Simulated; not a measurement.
Reactions of C₂H₇AlFN, SMILES `C[CH2][Al]([NH2])[F]`.

Program: an electronic-structure code. Geometries: PBE0-D4/def2-TZVP. ΔE: electronic, gas phase. CCSD(T)/CBS is the MP2 limit (def2-TZVPP, def2-QZVPP) plus CCSD(T) − MP2 in def2-TZVPP, frozen cores. This one scheme is used for every species. Functionals use def2-TZVPP. B3LYP here is the variant with VWN-RPA as its local correlation; programs differ in this. def2 core potentials past Kr. For Ge, Sc, Se, Te outer-core shells are correlated without core-valence functions, which leaves a few kJ/mol of doubt a bond. Scalar relativity is left out up to krypton. One conformer a species, not always the lowest.

```tsv
reaction	B3LYP-D4 (eV)	ωB97M-V (eV)	CCSD(T)/CBS(def2) (eV)
`C[CH2][Al]([NH2])[F]` + HCl → `[NH2][Al]([F])[Cl]` + ethane	-1.77	-1.76	-1.78
`C[CH2][Al]([NH2])[F]` + H₂O → `C[CH2][Al]([OH])[F]` + NH₃	-0.51	-0.50	-0.47
`C[CH2][Al]([NH2])[F]` + `OP[SiH2][SeH]` → `[NH2][Al]([F])[PH]O` + `CC[SiH2][SeH]`	-0.19	-0.21	-0.22
`C[CH2][Al]([NH2])[F]` + `[NH2][Sc]([Cl])[Cl]` → `C[CH2][Al]([NH2])[NH2]` + `[F][Sc]([Cl])[Cl]`	-0.05	-0.07	0.00
`C[CH2][Al]([NH2])[F]` + `[OH][GeH2][CH2][SiH3]` → `C[CH2][Al]([NH2])[OH]` + `[F][GeH2][CH2][SiH3]`	0.18	0.18	0.22
`C[CH2][Al]([NH2])[F]` + `C[Si]SC` → `C[S][Al]([NH2])[F]` + `CC[Si]C`	0.34	0.31	0.29
`C[CH2][Al]([NH2])[F]` + `C=CCN[SiH3]` → `[NH2][Al]([F])[NH][SiH3]` + `C=CCCC`	-1.43	-1.45	-1.52
`C[CH2][Al]([NH2])[F]` + H₂S → `[NH2][Al]([F])[SH]` + ethane	-1.23	-1.22	-1.25
`C[CH2][Al]([NH2])[F]` + H₂Te → `[NH2][Al]([F])[TeH]` + ethane	-1.23	-1.22	-1.31
`C[CH2][Al]([NH2])[F]` + CH₄ → `C[CH2][Al]([CH3])[F]` + NH₃	1.05	1.01	1.03
```

Largest T1 diagnostic: 0.015, for `[F][Sc]([Cl])[Cl]`.

Wall times of runs on species here (2 to 15 atoms): PBE0-D4/def2-TZVPP single point (28 runs), 0.2 to 15 s each; PBE0-D4/def2-TZVP vibrational analysis (21 runs), 0.8 s to 4.2 min each. They ran on 2 to 4 threads of various AMD EPYC, Arm Neoverse and Intel Xeon processors (where recorded). Some hosts were shared, so the times are rough. The program was a development build.
